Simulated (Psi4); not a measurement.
Input for Psi4:
```
memory 2 GB

molecule mol {
1 1
  B    -0.000000   -0.000000   -0.704565
  O     0.000000    0.000000    0.440353
}

set basis def2-tzvp
set reference rks

energy('revpbe')
print_variables()
```

Question: Estimate the total energy that Psi4 with REVPBE/def2-TZVP returns for this input.

Answer: -2709.1074 eV

Question: Estimate the number of basis functions that REVPBE/def2-TZVP returns for this input.

Answer: 62

Question: What is the computed nuclear repulsion energy (REVPBE/def2-TZVP)?

Answer: 18.4879 Eh
